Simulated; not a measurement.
Consider the substitution at a C–N bond: `C=C/N=C\[SeH]` + `OBS` → `C=CSBO` + `N=C[SeH]`.

Isolated molecules relaxed with PBE0-D4/def2-TZVP; ΔE leaves out vibrations. CBS: MP2 limit from def2 TZ/QZ plus the TZ coupled-cluster correction, frozen cores. DFT in def2-TZVPP. For Se outer-core shells are correlated without core-valence functions, which leaves a few kJ/mol of doubt a bond. Scalar relativity is left out up to krypton. Each species was taken in one conformer, which may not be the lowest.

`C=C/N=C\[SeH]`:

```xyz
10

C     0.007   -0.142    1.714
C    -0.789    0.460    0.834
N    -0.362    1.096   -0.324
C     0.213    0.483   -1.257
Se    0.577   -1.404   -1.317
H     1.080   -0.194    1.567
H    -0.401   -0.560    2.624
H    -1.855    0.559    1.021
H     0.558    1.030   -2.131
H     0.972   -1.326   -2.731
```

`OBS`:

Z-matrix (Å, degrees):
```
B
S 1 1.813
O 1 1.351 2 121.4
H 1 1.193 2 120.6 3 -180.0
H 2 1.340 1 96.0 3 180.0
H 3 0.961 1 115.3 2 0.0
```

`C=CSBO`:

Cartesian coordinates in Å:
```
C -0.570 -1.318 0.821
C 0.126 -0.370 1.433
S 0.833 1.110 0.799
B 0.502 1.259 -0.960
O -0.194 0.357 -1.691
H -0.923 -2.165 1.398
H -0.805 -1.288 -0.233
H 0.335 -0.449 2.496
H 0.962 2.253 -1.448
H -0.266 0.611 -2.614
```

`N=C[SeH]`:

Cartesian coordinates in Å:
```
N 0.982 -0.507 -0.900
C 0.053 -0.022 -0.206
Se 0.143 -0.128 1.691
H 0.805 -0.381 -1.895
H -0.845 0.477 -0.582
H -1.137 0.562 1.893
```

Q: Is it downhill or uphill in electronic energy at CCSD(T)/CBS, and by how much? (Best estimate.)

A: Computed: Uphill: ΔE = +0.18 eV.

Q: What do these levels give: ωB97X-V, ωB97M-V, CCSD/def2-TZVPP, CCSD(T)/def2-TZVPP, MP2/CBS(def2), CCSD/CBS(def2)? (Best estimate.)

A: The calculation gave: ωB97X-V 0.17, ωB97M-V 0.16, CCSD/def2-TZVPP 0.18, CCSD(T)/def2-TZVPP 0.19, MP2/CBS(def2) 0.20, CCSD/CBS(def2) 0.16 eV.

Largest T1 diagnostic among the species: 0.014.

In def2-TZVPP, CCSD(T) changes the Hartree–Fock value by +0.05 eV (the triples alone add +0.02 eV) and MP2 changes it by +0.07 eV.

Wall-clock times of runs on species here (6 to 10 atoms): PBE0-D4/def2-TZVPP single point (4 runs), 0.85 to 3.6 s each on 2 to 4 threads; B97M-V/def2-TZVPP single point (2 runs), 2.1 to 4.6 s each on 2 threads; wB97X-V/def2-TZVPP single point (4 runs), 2.2 to 8.5 s each on 2 to 4 threads; PBE0-D4/def2-TZVP relaxation (4 runs), 6 to 45 s each on 2 to 4 threads; PBE0-D4/def2-TZVP vibrational analysis (2 runs), 20 to 45 s each on 2 threads; CCSD(T)/def2-TZVPP single point (4 runs), 6 s to 3.8 min each on 2 to 4 threads. They ran on Arm Neoverse V1 or Arm Neoverse V2 (where recorded). Some hosts were shared, so the times are rough. The program was a development build.
